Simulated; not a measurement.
Problem. Species: the hassium ion Hs2+. Configuration: [Rn] 5f14 6d5 7s1 (the NIST ground configuration). Method: scalar-relativistic Kohn-Sham, SCAN, spin-polarised, spherical densities, finite nucleus; open shells are filled with parallel spins first (spin-orbit coupling, left out, can overturn this in heavy ions); meta-GGA in the generalised Kohn-Sham scheme; Fermi nuclear charge, rms radius 5.97 fm (estimated from 0.836 A^(1/3) + 0.57 fm); computed with a radial shooting solver on a logarithmic mesh with Libxc functionals. Some entries of the table are withheld. Estimate them.

| orbital | occ. | eigenvalue (hartree) | <1/r> (bohr^-1) | r(max) (bohr) |
|---|---|---|---|---|
| 1s up | 1 | -6405.892 | 170.6 | 0.005801 |
| 1s down | 1 | -6405.891 | 170.6 | 0.005801 |
| 2s up | 1 | -1283.093 | 40.34 | 0.03680 |
| 2s down | 1 | -1283.088 | 40.34 | 0.03680 |
| 2p up | 3 | -988.5585 | 29.85 | 0.03346 |
| 2p down | 3 | -988.5540 | 29.85 | 0.03346 |
| 3s up | 1 | -341.3496 | 14.51 | 0.1059 |
| 3s down | 1 | -341.3479 | 14.51 | 0.1059 |
| 3p up | 3 | -262.1200 | 11.66 | 0.1132 |
| 3p down | 3 | -262.1179 | 11.66 | 0.1132 |
| 3d up | 5 | -210.0341 | 10.55 | 0.09364 |
| 3d down | 5 | -210.0303 | 10.55 | 0.09365 |
| 4s up | 1 | -96.12698 | 6.347 | 0.2348 |
| 4s down | 1 | -96.12068 | 6.346 | 0.2348 |
| 4p up | 3 | -70.40335 | 5.275 | 0.2594 |
| 4p down | 3 | -70.39869 | 5.275 | 0.2594 |
| 4d up | 5 | -50.47210 | 4.730 | 0.2621 |
| 4d down | 5 | -50.46614 | 4.730 | 0.2621 |
| 4f up | 7 | -31.44786 | 4.375 | 0.2222 |
| 4f down | 7 | -31.44152 | 4.375 | 0.2222 |
| 5s up | 1 | -24.38322 | 2.975 | 0.4710 |
| 5s down | 1 | -24.36691 | 2.975 | 0.4709 |
| 5p up | 3 | -15.96603 | 2.476 | 0.5351 |
| 5p down | 3 | -15.95511 | 2.475 | 0.5353 |
| 5d up | 5 | -8.83327 | 2.107 | 0.5896 |
| 5d down | 5 | -8.82298 | 2.108 | 0.5899 |
| 6s up | 1 | -4.55210 | 1.306 | 0.9573 |
| 6s down | 1 | -4.48685 | 1.317 | 0.9553 |
| 6p up | 3 | -2.48262 | 0.9989 | (1) |
| 6p down | 3 | -2.37817 | 1.011 | (2) |
| 5f up | 7 | -2.30594 | (3) | 0.6683 |
| 5f down | 7 | -2.27859 | (4) | 0.6675 |
| 7s up | 1 | -0.92215 | 0.5126 | 2.238 |
| 6d up | 5 | -0.90570 | 0.6755 | (5) |

Solution. 
(1) 6p up r(max) (bohr): 1.165
(2) 6p down r(max) (bohr): 1.158
(3) 5f up <1/r> (bohr^-1): 1.626
(4) 5f down <1/r> (bohr^-1): 1.637
(5) 6d up r(max) (bohr): 1.558

The run behind this took 0.43 s on one thread (processor not recorded).
